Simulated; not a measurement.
Input (B3LYP-D3(BJ)/def2-TZVP):

Input:
```yaml
crystal:
  periodic: [false, false, false]
  atoms:
    - {symbol: Cs, position_ang: [-0.01553422, 0.00566478, -1.44660469]}
    - {symbol: Cl, position_ang: [0.00766273, 0.02641551, 1.43427301]}
basis:
  gaussian:
    orbitals: def2-TZVP
hamiltonian:
  xc: b3lyp
  dispersion: d3bj
relax: {f_tol: 0.002, max_steps: 150}
```

End of the output:

```
mean field -13074.33551374 eV, -480.4729680272 hartree, gradient 2.5e-5 eV, S^2 0.000000; 0 other end points of the search recorded, 0 dependent functions left out
the calculation of the forces begins
reference -13074.33577778 eV, -480.4729777304 hartree; 13, 13 occupied and 53, 53 virtual orbitals, 581 factors
relax step   4: F+E_penalty+E_count = -13074.38919748 eV  Δ(F+E_penalty+E_count) = -1.463e-5 eV  max|allowed force component| = 5.134e-6 eV/Å  Δτ_max = 0.0013 Å  (23 SCF iters, accepted)
integrals: 0.02 GiB planned
581 factors; their error is unknown
mean field: 0.15 GiB planned
mean field evaluation 32: about -13074.3043 eV, gradient 5.6e-2 eV
mean field -13074.33551374 eV, -480.4729680272 hartree, gradient 2.5e-5 eV, S^2 0.000000; 1 other end points of the search recorded, 0 dependent functions left out
the calculation of the forces begins
reference -13074.33577778 eV, -480.4729777304 hartree; 13, 13 occupied and 53, 53 virtual orbitals, 581 factors
Total energy: -13074.38946152 eV, -480.4749505714 hartree
Atom 0 at    -0.015850     0.005382    -1.485877 Å, force     0.000000     0.000000     0.000005 eV/Å
Atom 1 at     0.007979     0.026698     1.473545 Å, force    -0.000000    -0.000000    -0.000005 eV/Å
Dipole moment:    -0.017432    -0.015594    -2.164950 e Å
```
